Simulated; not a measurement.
Reactions of BBrClH2N, SMILES `NB(Cl)Br`.

Program: an electronic-structure code. Geometries: PBE0-D4/def2-TZVP. ΔE: electronic, gas phase. CCSD(T)/CBS adds triple-zeta CCSD(T) − MP2 to the extrapolated MP2 energy (def2 sets, frozen cores). This one scheme is used for every species, atoms too. No spin–orbit coupling; open shells (•) take unrestricted orbitals. Spin–orbit coupling would lower the free atoms: clearly for Br. def2 core potentials past Kr. Bonds to Br, In are less sure, by a few kJ/mol each and by 10 to 20 or more in all where they break to atoms, as the def2 sets lack core-valence functions. Scalar relativity is left out up to krypton. Each species was taken in one conformer, which may not be the lowest.

(1) Order these by ΔE at CCSD(T)/CBS, lowest first. (Estimate.)
A. `NB(Cl)Br` + HBr → `NB(Br)Br` + HCl
B. `NB(Cl)Br` + `[CH3][In]([NH2])[OH]` → `NB(N)Br` + `[CH3][In]([OH])[Cl]`
C. `NB(Cl)Br` → `N[B]Cl`• + Br•
D. `NB(Cl)Br` + H₂ → `ClBBr` + NH₃
E. `NB(Cl)Br` + `CCN` → `ClBBr` + `CC(N)N`
F. `NB(Cl)Br` + `O[SiH3]` → `NB(Cl)O[SiH3]` + HBr
G. `NB(Cl)Br` + `BO` → `BOB(N)Cl` + HBr
H. `NB(Cl)Br` + H₂ → `NBCl` + HBr

Largest T1 diagnostic: 0.015, for `[CH3][In]([NH2])[OH]`.

## Answers

(1) B (-121.2 kJ/mol), F (-41.1 kJ/mol), G (-21.6 kJ/mol), A (+5.5 kJ/mol), H (+48.2 kJ/mol), D (+102.9 kJ/mol), E (+171.3 kJ/mol), C (+458.8 kJ/mol).

Wall times of runs on species here (2 to 12 atoms): PBE0-D4/def2-TZVP relaxation (18 runs), 0.15 s to 2 min each; PBE0-D4/def2-TZVP vibrational analysis (18 runs), 0.15 s to 3.5 min each. They ran on 2 to 4 threads of various AMD EPYC, Arm Neoverse and Intel Xeon processors (where recorded). Some hosts were shared, and the program was a development build.
